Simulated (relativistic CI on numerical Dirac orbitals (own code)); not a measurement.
Method of calculation: Dirac-Coulomb-Breit CI, separate exchange-only KLI orbitals for each configuration, model QED (radiative potential, 1s self-energy scaled to tabulated hydrogen-like ionisation energies), unscaled Slater integrals (own radial code, finite nucleus).

The strongest absorption lines from the ground level of an ion, among the configurations computed and to levels below about 11600 eV (vacuum wavelength in Å, gf): 1.0750 (0.027), 1.0923 (0.031), 1.2240 (0.053), 1.2641 (0.071), 1.6482 (0.14), 1.8020 (0.27), 6.7760 (0.93), 47.769 (0.057).

Problem. Which ion is it?
A. Sg95+
B. Es90+
C. Nh102+
D. Es88+

Solution. D. Es88+ has 11 electrons and the ground level 3s 2S_1/2; the strongest line goes to 3p 2P°_3/2. The pattern of lines fixes the number of electrons, and along that sequence the line energies rise steadily with the charge (about as its square where n changes within one kind of shell, about linearly where n is kept but much faster in heavy ions where fine structure, which grows about as Z⁴, sets the gap, and irregularly where shells cross), which fixes Z. Configurations outside the model, such as inner-shell arrays, can give stronger lines. At this charge energies of transitions that change n are usually good to better than 1 %, and those within a shell (Δn = 0) to a few per cent.

Cost: the run behind this needed 0.4 s of wall time on one thread (processor not recorded).
